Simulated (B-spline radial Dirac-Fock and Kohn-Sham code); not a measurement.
The computed values come from a radial B-spline solver: Dirac-Fock energy differences between relaxed states, corrected for Breit and QED terms. Correlation and solid-state effects are left out.

**Question.** Identify the element and charge state from the binding energies below (tabulated ground configuration; the least bound level is included).

| level | binding energy (eV) |
| --- | --- |
| K | 133118.3 |
| L1 | 29278.0 |
| L3 | 23712.6 |
| M1 | 10757.3 |
| M2 | 10389.7 |
| M3 | 9215.4 |
| M4,5 | 8544.2 |

**Answer.** Cm⁶⁹⁺: Z = 96 with 27 electrons, [Ar] 3d9. The hydrogen-like estimate √(E/Ry) = 98.9 for the K level lies 2.9 above Z (screening lowers it, relativity raises it); the outermost level, at 8544.2 eV, fixes the charge.

**Question.** Identify the element and charge state from the binding energies below (tabulated ground configuration; the least bound level is included).

| level | binding energy (eV) |
| --- | --- |
| 1s | 34421.1 |
| 2s | 7387.1 |
| 2p1/2 | 7083.7 |
| 2p3/2 | 6802.1 |
| 3s | 2953.8 |

**Answer.** Te⁴⁰⁺: Z = 52 with 12 electrons, [Ne] 3s2. The hydrogen-like estimate √(E/Ry) = 50.3 for the K level lies 1.7 below Z (screening lowers it, relativity raises it); the outermost level, at 2953.8 eV, fixes the charge.

**Question.** Identify the element and charge state from the binding energies below (tabulated ground configuration; the least bound level is included).

```csv
level,binding energy (eV)
2s,39463.5
3p1/2,13329.0
3p3/2,11145.8
3d5/2,10065.5
4s,6579.6
4p3/2,5603.7
4d,5229.3
```

**Answer.** Hs⁷¹⁺: Z = 108 with 37 electrons, [Kr] 4d1.

**Question.** An atom or ion in its tabulated ground configuration has these computed binding energies (the last is its least bound level). Which is it?

```csv
level,binding energy (eV)
2s,17181.0
2p3/2,14206.4
4s,1677.3
4p1/2,1544.0
4p3/2,1408.4
4d5/2,1164.8
4f,884.0
```

**Answer.** Bi²⁶⁺: Z = 83 with 57 electrons, [Kr] 4d10 4f11.
